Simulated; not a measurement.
All-electron atom: Sb+ in [Kr] 4d10 5s2 5p2.

Method: Dirac Kohn-Sham, exchange-only PBE, spin-unpolarised, spherical densities, point nucleus; open shells are shared between the two j in proportion to 2j + 1; computed with a radial shooting solver on a logarithmic mesh with Libxc functionals.

Energy parts (eV):
part                   energy
total             -176343.846
kinetic            186161.600
electron-nucleus  -427934.969
Hartree             69991.561
exchange            -4562.039

Orbitals (lengths in bohr, moments of r in powers of bohr; r(90%) holds 90 % of the orbital's charge):
| orbital | occ. | eigenvalue (eV) | <r> | r(90%) | <r^4> |
|---|---|---|---|---|---|
| 1s1/2 | 2 | -30293.87 | 0.02842 | 0.0511 | 3.125e-06 |
| 2s1/2 | 2 | -4614.611 | 0.1222 | 0.189 | 0.0005386 |
| 2p1/2 | 2 | -4317.633 | 0.1033 | 0.169 | 0.0003461 |
| 2p3/2 | 4 | -4065.776 | 0.1087 | 0.177 | 0.0004096 |
| 3s1/2 | 2 | -910.3972 | 0.3303 | 0.486 | 0.02380 |
| 3p1/2 | 2 | -789.0464 | 0.3209 | 0.483 | 0.02295 |
| 3p3/2 | 4 | -742.5810 | 0.3322 | 0.499 | 0.02617 |
| 3d3/2 | 4 | -528.3311 | 0.3034 | 0.478 | 0.02200 |
| 3d5/2 | 6 | -518.6730 | 0.3069 | 0.483 | 0.02293 |
| 4s1/2 | 2 | -155.9207 | 0.7908 | 1.14 | 0.7435 |
| 4p1/2 | 2 | -114.8934 | 0.8326 | 1.22 | 0.9666 |
| 4p3/2 | 4 | -106.2920 | 0.8618 | 1.27 | 1.112 |
| 4d3/2 | 4 | -41.4856 | 1.022 | 1.58 | 2.737 |
| 4d5/2 | 6 | -40.2409 | 1.036 | 1.60 | 2.890 |
| 5s1/2 | 2 | -19.6823 | 2.170 | 3.18 | 44.18 |
| 5p1/2 | 0.666667 | -11.6471 | 2.647 | 3.97 | 106.3 |
| 5p3/2 | 1.33333 | -10.9322 | 2.758 | 4.14 | 125.2 |

The highest occupied level is 5p3/2 at -10.932 eV. Summed over all electrons, <r^2> = 48.84 bohr^2, which gives a Langevin (diamagnetic) susceptibility term of -38.7 x 10^-6 cm^3/mol. The density falls to 0.001 e/bohr^3 at r = 4.33 bohr.

Time and hardware: the calculation behind this took 0.11 s of wall time on one thread (processor not recorded).
